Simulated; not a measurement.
Harmonic frequencies (cm⁻¹) at PBE0-D4/def2-TZVP from the program: 73, 129, 175, 312, 425, 485, 559, 578, 591, 629, 675, 738, 866, 885, 928, 944, 945, 965, 1244, 1434, 2201, 2205, 2208, 2219, 2255, 3088, 3152.

Task: Which molecule is it?
A. `B1C[SiH2][SiH2]1`
B. `BC1[SiH2][SiH2]1`
C. `[SiH3][SiH]1[CH2][SbH]1`
D. `[SiH3]B1C[SiH2]1`

Result: D.

Wall-clock times of runs on species here: PBE0-D4/def2-TZVP vibrational analysis (4 runs), 2.5 to 3.7 min each. They ran on 2 to 4 threads of Arm Neoverse V1 or Arm Neoverse V2 (where recorded). Some shared hosts; development build.
